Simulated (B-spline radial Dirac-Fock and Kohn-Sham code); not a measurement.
Scattering functions of U²⁴⁺

System: U²⁴⁺, configuration [Xe] 4f14.

Method: relativistic Hartree-Fock (Dirac-Fock) wave functions, averaged over the configuration. Computed with an atomic code on a B-spline grid. f₀ is the Fourier transform of the spherical electron density, S the Waller-Hartree incoherent function, and s = sin θ/λ. The electron scattering factor follows from the Mott-Bethe formula f_e = 0.023934 Å⁻¹·(Z − f₀)/s².

```tsv
s (Å⁻¹)	f₀	S	f_e (Å)
0	68.000	0.000	–
0.05	67.835	0.144	231.345
0.1	67.345	0.567	59.009
0.15	66.544	1.243	27.078
0.2	65.454	2.135	15.884
0.25	64.104	3.196	10.682
0.3	62.529	4.380	7.837
0.35	60.768	5.647	6.102
0.4	58.859	6.961	4.957
0.45	56.844	8.298	4.155
0.5	54.760	9.641	3.565
0.6	50.525	12.306	2.757
0.7	46.383	14.907	2.228
0.8	42.489	17.403	1.852
0.9	38.921	19.748	1.568
1	35.703	21.911	1.347
1.1	32.824	23.889	1.171
1.2	30.253	25.706	1.026
1.4	25.907	28.995	0.807
1.6	22.452	31.987	0.650
1.8	19.745	34.772	0.534
2	17.668	37.381	0.445
2.5	14.358	43.155	0.297
3	12.262	47.661	0.212
3.5	10.430	50.977	0.159
4	8.759	53.469	0.125
5	6.351	57.068	0.082
6	5.136	59.580	0.058
```

f₀ starts at the number of electrons, 68, and has fallen to half at s ≈ 1.06 Å⁻¹. The sum of ⟨r²⟩ over the electrons is 8.968 bohr². For an ion f_e diverges as s goes to zero, because of the net charge.
